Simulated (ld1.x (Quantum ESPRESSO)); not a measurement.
# Plane-wave convergence, PAW potential for Am (Z = 95)

- Element: Am (Z = 95)
- Generator: ld1.x (Quantum ESPRESSO) 7.5
- Type: PAW
- Functional: PW91
- Relativity: scalar-relativistic
- Frozen core: [Xe] 4f14 5d10 5f6
- Valence charge: 11
- Reference configuration: 6s2 6p6 6d1 7s1 7p0 (charge +1)
- Partial waves: 6s (bound): rcut 2.25, rcutus 2.50 bohr; 7s (bound): rcut 2.25, rcutus 2.50 bohr; 6p (bound): rcut 2.20, rcutus 2.45 bohr; 7p (bound, empty): rcut 2.20, rcutus 2.45 bohr; 6d (bound): rcut 3.05, rcutus 3.50 bohr; 6d channel at 0.2 Ry: rcut 3.05, rcutus 3.50 bohr
- Local potential: all-electron potential smoothed inside 3.15 bohr (lloc = -2)
- Core correction: a·sin(br)/r model core, default radius (ld1.x builds one for every PAW set, though the input has nlcc=.false.)
- Augmentation charge: GAUSS, radius 2.05 bohr

The pseudo-atom Hamiltonian at the reference potential is diagonalised in spherical Bessel functions j_l(qr) that vanish at 20 bohr, with q² up to the cutoff. All-electron valence levels (Ry): 6s -4.4435, 7s -0.7194, 6p -2.3327, 7p -0.4031, 6d -0.5823.

Q: How do the lowest levels (Ry) of each channel move with the cutoff, and are there ghosts?

A:

| cutoff (Ry) | s #1 | s #2 | p #1 | p #2 | d #1 | f #1 | Σ f·Δε (mRy) |
| --- | --- | --- | --- | --- | --- | --- | --- |
| 8 | -4.4408 | -0.6748 | -2.3021 | -0.3814 | -0.5819 | -0.0798 | 234.2 |
| 10 | -4.4429 | -0.6966 | -2.3234 | -0.3876 | -0.5821 | -0.0798 | 80.2 |
| 12 | -4.4429 | -0.7117 | -2.3306 | -0.3929 | -0.5822 | -0.0798 | 21.5 |
| 15 | -4.4432 | -0.7178 | -2.3323 | -0.3997 | -0.5823 | -0.0798 | 4.5 |
| 18 | -4.4434 | -0.7192 | -2.3324 | -0.4022 | -0.5823 | -0.0798 | 2.5 |
| 21 | -4.4434 | -0.7192 | -2.3325 | -0.4030 | -0.5823 | -0.0798 | 1.5 |
| 25 | -4.4435 | -0.7193 | -2.3327 | -0.4031 | -0.5823 | -0.0798 | 0.4 |
| 30 | -4.4435 | -0.7194 | -2.3327 | -0.4031 | -0.5823 | -0.0798 | 0.3 |
| 35 | -4.4435 | -0.7194 | -2.3327 | -0.4032 | -0.5823 | -0.0798 | 0.2 |
| 400 | -4.4435 | -0.7194 | -2.3327 | -0.4032 | -0.5823 | -0.0798 | 0.0 |

Result: no extra level below or beside the all-electron valence levels (s, p, d, f tested); 10 mRy is reached at 15 Ry and 1 mRy at 25 Ry.

Test run stopped at test 2 of 7 (negative rho).

Timing: the calculation behind this took 5 s on one thread (processor not recorded).
